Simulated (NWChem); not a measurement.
|  | SMILES | formula | geometry optimised at |
|---|---|---|---|
| A | [NH2][AlH][Cl] | AlNH3Cl | PBE0/def2-SVP |
| B | [F][Sr][Br] | SrBrF | PBE0/def2-SVP |
| C | NBCl | BNH3Cl | PBE0/def2-SVP |
| D | [NH2][InH][Cl] | InNH3Cl | PBE0/def2-SVP |

Question: Rank by lowest singlet excitation energy, lowest first, as NWChem gives it at PBE0/def2-SVPD, TDA; def2 core potentials past Kr. Flexible species stand in one conformer each, which need not be the lowest.

Answer: B (4.21 eV), D (5.15 eV), A (6.29 eV), C (7.03 eV)
